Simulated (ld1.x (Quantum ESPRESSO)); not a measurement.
**PBE ultrasoft dataset for polonium, scalar-relativistic all-electron reference.**

polonium, ultrasoft, made with ld1.x (Quantum ESPRESSO) 7.5 (PBE, scalar-relativistic). Core [Xe] 4f14 5d10, reference 6s2 6p4. Waves: 6s (bound): rcut 1.30, rcutus 1.60 bohr; 6s channel at 1.6 Ry: rcut 1.30, rcutus 1.60 bohr; 6p (bound): rcut 2.05, rcutus 2.55 bohr; 6p channel at 0.15 Ry: rcut 2.05, rcutus 2.55 bohr. Local part: all-electron potential smoothed inside 1.20 bohr (lloc = -1). Core correction: Bessel-smoothed model core inside 0.80 bohr. Augmentation charge: built from norm-conserving waves at rcut, not smoothed further.

All-electron outer shells of the reference configuration (PBE, scalar-relativistic, ld1.x):

```json
{"shell": "5p", "level (eV)": "-106.19", "outermost node (bohr)": "0.47", "outermost maximum (bohr)": "0.83"}
{"shell": "5d", "level (eV)": "-33.23", "outermost node (bohr)": "0.50", "outermost maximum (bohr)": "0.99"}
{"shell": "6s", "level (eV)": "-16.91", "outermost node (bohr)": "0.96", "outermost maximum (bohr)": "1.79"}
{"shell": "6p", "level (eV)": "-5.62", "outermost node (bohr)": "1.11", "outermost maximum (bohr)": "2.30"}
```

Problem. Does this generation succeed?

Solution. No. ld1.x (Quantum ESPRESSO) 7.5 stopped with "run_pseudo: Errors in PS-KS equation": the pseudo-atom solver did not find the valence states with the expected number of nodes, which is the usual sign of a ghost state. Before that it printed "Warning: n=1, l=0 expected 0 nodes, found 1".

Cost: the run behind this lasted 0.7 s of wall time on one thread (processor not recorded).
